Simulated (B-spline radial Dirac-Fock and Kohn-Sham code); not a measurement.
Auger decay of the 3p1/2 hole in Cf

System: neutral californium, [Rn] 5f10 6d2 (not the ground configuration).

These are calculated numbers from a radial atomic solver; the model is independent-particle radiative and Coulomb Auger rates from relativistic LDA hole-state orbitals, with Dirac-Fock energies. Kinetic energies are configuration averages from the vacuum level; the two-hole energies are estimated from single-hole states.

```tsv
transition	kinetic energy (eV)	width (meV)	share (%)
M2-M4N2	188.7	851	5.5
M2-M3N5	249.3	323	2.1
M2-M5N2	424.9	955	6.2
M2-M4N3	527.2	468	3.0
M2-M3N6	644.7	470	3.0
M2-M3N7	662.3	365	2.4
M2-M4N4	828.3	274	1.8
M2-M4N5	887.5	508	3.3
M2-M4N6	1286.7	2680	17.3
M2-M4N7	1301.0	4250	27.4
```

Coster-Kronig rates are the weakest part of this model and often come out 1.5 to 2.5 times too large. The listed channels hold 72 % of the non-radiative rate. Summed by principal shells, of 15.5 eV in all: MMN 76.4 %, MMO 10.4 %, MNN 9.0 %, MNO 2.7 %, MMP 0.9 %, MNP 0.3 %.
